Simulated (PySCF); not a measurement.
One ligand Y is varied and pulled off as a radical: Zn(Cl)1–Y. Gas-phase values, no solvent. One relaxed conformer stands for each flexible species; it need not be the lowest. Multiplicities are imposed; where one is given, others were not computed. All members: neutral, multiplicity 1. Level: B3LYP-D3(BJ)/def2-TZVP // r2SCAN-D4/def2-SVP (PySCF), beside PBE-D3(BJ)/def2-TZVP // r2SCAN-D4/def2-SVP (PySCF) at the same geometries. B3LYP has the VWN-RPA correlation part, as in Gaussian.  Orbital energies are measured against the vacuum level.

```tsv
species	LUMO, PBE (eV)	LUMO, B3LYP-D3(BJ) (eV)
[Zn(Cl)(F)]	-2.75	-2.16
[Zn(Cl)(Br)]	-2.62	withheld
[Zn(Cl)(OH)]	-2.28	-1.73
[Zn(Cl)(OCH3)]	-2.24	-1.66
[Zn(Cl)(NH2)]	-1.80	-1.27
[Zn(Cl)(N(CH3)2)]	-1.75	-1.17
[Zn(Cl)(CH3)]	-1.30	-0.80
```

Question: Fit y = a + b·x, y being the LUMO at the first level, to the 6 complete rows by least squares, with x = the PBE value in eV. Give a, b and the rms residual, and predict the withheld value.

Answer: Means of the 6 rows: x̄ = -2.02, ȳ = -1.465 eV. Σ(x − x̄)² = 1.2886 and Σ(x − x̄)(y − ȳ) = 1.2205, so b = 0.947 and a = ȳ − b·x̄ = 0.448 eV. The rms residual is 0.021 eV. At x = -2.62 the line gives -2.03 eV. The run for [Zn(Cl)(Br)] gave -2.04 eV, so the line is off by 0.01 eV, within twice the rms residual.

Codes: PySCF.
